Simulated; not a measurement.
The numbers below are computed, except where a source is named.
Problem. Isoelectronic series with 31 electrons, all held in the configuration [Ar] 3d10 4s2 4p1, which need not be the ground one along the series. Code: a radial shooting solver on a logarithmic mesh with Libxc functionals. Model: Dirac Kohn-Sham, BLYP, spin-unpolarised, spherical densities, finite nucleus; open shells are shared between the two j in proportion to 2j + 1; Fermi nuclear charge, rms radius of each element as measured or else 0.836 A^(1/3) + 0.57 fm. Total energies (hartree) and mean radii <r> (bohr):

ion    E (hartree)   4p3/2   4p1/2
Ga     -1944.39710   3.470   3.397
Ag16+  -5221.20312  0.8389  0.8223
Eu32+  -10293.6016  0.5170  0.4994
Lu40+  -13567.3136  0.4341  0.4152
Au48+  -17385.4900  0.3737  0.3532
Fr56+  -21804.6133  0.3276  0.3051
Am64+  -26903.2817  0.2912  0.2664
Lr72+  -32794.7695  0.2616  0.2341
Rg80+  -39643.5724  0.2370  0.2063

Estimate the row of Cs24+.

Solution. E (hartree) -7522.0763; 4p3/2 0.6389; 4p1/2 0.6222.

Cost: 10 timed runs behind this took 0.08 to 2.5 s of wall time each (median 0.09 s), on one thread of Arm Neoverse V2. The hosts were shared with other jobs, which can slow a run.
